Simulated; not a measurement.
Compare A (`C[Si](O)(O)Cl`) with its isomer B (`OC(Cl)O[SiH3]`).

Calculated with an electronic-structure code (gas phase, PBE0-D4/def2-TZVP geometries, no zero-point term in ΔE). CCSD(T)/CBS adds triple-zeta CCSD(T) − MP2 to the extrapolated MP2 energy (def2 sets, frozen cores). DFT in def2-TZVPP. B3LYP here is the variant with VWN-RPA as its local correlation; programs differ in this. One conformer a species, not always the lowest.

A:

Z-matrix (Å, degrees):
```
C
Si 1 1.840
H 1 1.092 2 110.6
H 1 1.092 2 110.8 3 -120.3
H 1 1.092 2 109.8 3 119.7
O 2 1.636 1 114.0 3 -178.1
O 2 1.627 1 107.4 3 -57.1
Cl 2 2.071 1 109.4 3 62.9
H 6 0.958 2 117.5 1 -99.9
H 7 0.959 2 117.8 1 -173.2
```

B:

```xyz
10

O    -0.7999    1.0197    1.1475
C     0.4359    0.9172    0.5682
Cl    1.7416    1.3156    1.7460
O     0.7073   -0.3374    0.0823
Si   -0.2436   -1.0859   -1.0599
H    -0.8390    0.4117    1.8962
H     0.4889    1.6839   -0.2071
H    -1.4834   -1.6297   -0.4538
H     0.5894   -2.1841   -1.5950
H    -0.5973   -0.1109   -2.1243
```

**Question.** Which isomer does CCSD(T)/CBS put lower? Give the gap. (Best estimate.)

**Answer.** Computed: A, by 103.4 kcal/mol.

**Question.** Give E(B) − E(A) in kcal/mol with B3LYP, HF/def2-TZVPP, PBE0-D4, r2SCAN-D4, B3LYP-D4, CCSD(T)/def2-TZVPP, LDA (SPW92). (Estimate.)

**Answer.** Computed: B3LYP 98.8, HF/def2-TZVPP 100.9, PBE0-D4 100.1, r2SCAN-D4 101.9, B3LYP-D4 99.6, CCSD(T)/def2-TZVPP 101.0, LDA (SPW92) 95.9. None reverses the order clearly.

**Question.** Does the order hold for the free energy at 298.15 K (harmonic terms from PBE0-D4)? (Best estimate.)

**Answer.** The calculation gave: Yes: G(B) − G(A) = +100.4 kcal/mol, for one conformer each. Modes under 60 cm⁻¹, often nearly free rotors, make the harmonic entropy too high.

Largest T1 diagnostic: 0.012.

From r2SCAN to r2SCAN0 (25 % exact exchange), in def2-TZVPP and without D4, E(B) − E(A) moves by +1.8 kcal/mol. The D4 term adds +0.7 kcal/mol with B3LYP and +0.4 kcal/mol with PBE0; it sums over pairs of atoms, weighted by their polarisabilities, and B3LYP, whose exchange is more repulsive, gets the larger term.

Wall-clock times of runs on species here (10 atoms): PBE0-D4/def2-TZVPP single point (2 runs), 1.1 to 3 s each; B3LYP-D4/def2-TZVPP single point (2 runs), 1.9 to 4.6 s each; r2SCAN-D4/def2-TZVPP single point (2 runs), 1.6 to 5 s each; PBE0-D4/def2-TZVP relaxation (2 runs), 12 to 63 s each; CCSD(T)/def2-TZVPP single point (2 runs), 39 s to 2.5 min each; PBE0-D4/def2-TZVP vibrational analysis (2 runs), 60 s to 2.3 min each. They ran on 4 threads of AMD EPYC 9R45 or Arm Neoverse V1. The hosts were shared, so the times are rough. The program was a development build.
